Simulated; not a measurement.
Results at the PBE0-D4/def2-TZVP geometry: size of the dipole moment (ωB97M-V/def2-TZVPP) 0.61 D; LUMO energy (PBE/def2-TZVPP) -1.36 eV; HOMO–LUMO gap (ωB97M-V/def2-TZVPP) 12.82 eV.

Each molecule was computed in one conformer, which needn't be the lowest.

Question: Which molecule gave them?
A. `F[SiH2]C[SiH2]F`
B. `CO[Si@H](O)C[Si@@H](Cl)OC`
C. `C[SiH](F)[SiH2]F`
D. `N[SiH2]C[SiH2]N`

Answer: A. The others give `N[SiH2]C[SiH2]N`: 1.43, -0.49, 11.32; `C[SiH](F)[SiH2]F`: 0.97, -1.84, 10.97; `CO[Si@H](O)C[Si@@H](Cl)OC`: 3.05, -0.25, 12.57.

Wall times of runs on species here: PBE0-D4/def2-TZVP vibrational analysis (2 runs), 99 s to 2.2 min each. They ran on 4 threads of AMD EPYC 9B14 or Arm Neoverse V1. Shared hosts; development build.
